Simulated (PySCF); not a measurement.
Ligands exchanged one at a time, Sn OCH3-C2H5. Isolated molecules, 0 K electronic values unless said otherwise. One relaxed conformer stands for each flexible species; it need not be the lowest. Strings in code marks are SMILES.

The HOMO from two functionals at the same geometries (PBE0-D4/def2-SVP), both in PySCF: PBE-D3(BJ)/def2-TZVP and B3LYP-D3(BJ)/def2-TZVP. B3LYP has the VWN-RPA correlation part, as in Gaussian. 

```json
[
 {"species": "0 of 4 OCH3 replaced by C2H5 (`C[O][Sn]([O]C)([O]C)[O]C`)", "PBE-D3(BJ)/def2-TZVP (eV)": "-6.34"},
 {"species": "1 of 4 OCH3 replaced by C2H5 (`C[CH2][Sn]([O]C)([O]C)[O]C`)", "PBE-D3(BJ)/def2-TZVP (eV)": "-5.92"},
 {"species": "2 of 4 OCH3 replaced by C2H5 (`C[CH2][Sn]([CH2]C)([O]C)[O]C`)", "PBE-D3(BJ)/def2-TZVP (eV)": "-5.64"},
 {"species": "4 of 4 OCH3 replaced by C2H5", "PBE-D3(BJ)/def2-TZVP (eV)": "-5.87"}
]
```

Question: What does B3LYP-D3(BJ)/def2-TZVP give for each?

Answer: 
- 0 of 4 OCH3 replaced by C2H5 (`C[O][Sn]([O]C)([O]C)[O]C`): -7.71
- 1 of 4 OCH3 replaced by C2H5 (`C[CH2][Sn]([O]C)([O]C)[O]C`): -7.22
- 2 of 4 OCH3 replaced by C2H5 (`C[CH2][Sn]([CH2]C)([O]C)[O]C`): -6.92
- 4 of 4 OCH3 replaced by C2H5: -6.82
Over these rows, drawn at random from the members with no instability flagged (it was tested for open shells, ions and some series alone), PBE minus B3LYP-D3(BJ): mean +1.22 eV, from +0.95 eV to +1.37 eV.
